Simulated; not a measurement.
Relaxations of different proposals for one formula. [Al(OSiH3)2]+, drawn as [SiH3][O][Al+][O][SiH3]. Multiplicity 1 throughout.

Atoms are numbered as in this geometry, which each start damages in one way:

```xyz
11

Al     0.0128    -0.0270     0.0231
O     -1.3427     0.1387     0.8806
Si    -2.8183     0.3538     1.8055
H     -2.6442    -0.6565     2.8438
H     -3.8133     0.0743     0.7778
H     -2.6881     1.7452     2.2245
O      1.3534    -0.1877    -0.8535
Si     2.8128    -0.3431    -1.8111
H      2.3499    -1.2544    -2.8573
H      3.7527    -0.8941    -0.8360
H      3.0251     1.0508    -2.1974
```
Charge +1, spin multiplicity 1.

The numbers are results of B3LYP (VWN5)/def2-TZVP, restricted as run, not measurements.

```tsv
	start	first stationary point	final structure	point group	ΔE (kcal/mol)
A	bond Si3-H5 stretched by 0.5 A	very flat minimum	same bonds	D3	0.0
B	all coordinates scaled by 0.88	very flat minimum	same bonds	D3	0.0
C	bond Si8-H9 stretched by 0.5 A	very flat minimum	same bonds	D3	0.0
D	positions of O2 and Si3 exchanged	very flat minimum	lost Al–O, Si–H, Si–H; formed Al–Si, O–H, O–H (bonds: 1 Al–O, 1 Al–Si, 2 H–O, 4 H–Si, 2 O–Si)	C1	51.0
```

ΔE is the electronic energy of the final structure above the lowest one found. Bonds are judged by distance (1.2 times the sum of covalent radii, 1.32 for bridging hydrogen, 1.5 where pieces are held stiffly; atoms across a flat four-ring of two O, N, S or halogen bridges, and doubly bridged s-block atoms, are not joined). A few starts can't show that the lowest structure is among them.
